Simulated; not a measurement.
Reaction (ligand exchange at the Si–C bond): `O[SiH](O)/C=C/[SiH3]` + `[SiH3][GaH][SH]` → `[SiH3][S][GaH][SiH3]` + `C=C[SiH](O)O`

Computed with an electronic-structure code on PBE0-D4/def2-TZVP structures; ΔE is electronic, products minus reactants. CCSD(T)/CBS adds triple-zeta CCSD(T) − MP2 to the extrapolated MP2 energy (def2 sets, frozen cores). Functionals use def2-TZVPP. B3LYP here is the variant with VWN-RPA as its local correlation; programs differ in this. For Ga outer-core shells are correlated without core-valence functions, which leaves a few kJ/mol of doubt a bond. Scalar relativity is left out up to krypton. One conformer a species, not always the lowest.

(1) Is it downhill or uphill in electronic energy at CCSD(T)/CBS, and by how much? (Best estimate.)

(2) What do these levels give: PBE-D4, r2SCAN-D4, B3LYP-D4, ωB97M-V, r2SCAN, PBE0, B3LYP, CCSD/def2-TZVPP, CCSD(T)/def2-TZVPP, HF/def2-QZVPP, SCS-MP2/def2-QZVPP, HF/CBS(def2)? (Estimate.)

Largest T1 diagnostic among the species: 0.014.

Answers

(1) Computed: Downhill: ΔE = -16.0 kcal/mol.

(2) The program gave: PBE-D4 -15.1, r2SCAN-D4 -15.5, B3LYP-D4 -15.1, ωB97M-V -15.3, r2SCAN -15.5, PBE0 -15.5, B3LYP -14.4, CCSD/def2-TZVPP -15.2, CCSD(T)/def2-TZVPP -15.2, HF/def2-QZVPP -15.8, SCS-MP2/def2-QZVPP -16.2, HF/CBS(def2) -15.8 kcal/mol.

From PBE to PBE0 (25 % exact exchange), in def2-TZVPP and without D4, ΔE moves by −0.8 kcal/mol.

Wall-clock times of runs on species here (8 to 14 atoms): PBE-D4/def2-TZVPP single point (4 runs), 2.1 to 63 s each on 2 to 4 threads, plus one NVIDIA H100 GPU for one of the runs; PBE0-D4/def2-TZVP vibrational analysis (3 runs), 2.1 to 2.5 min each on 2 to 4 threads. They ran on various AMD EPYC, Arm Neoverse and Intel Xeon processors. The hosts and some GPUs were shared with other jobs. The program was a development build.
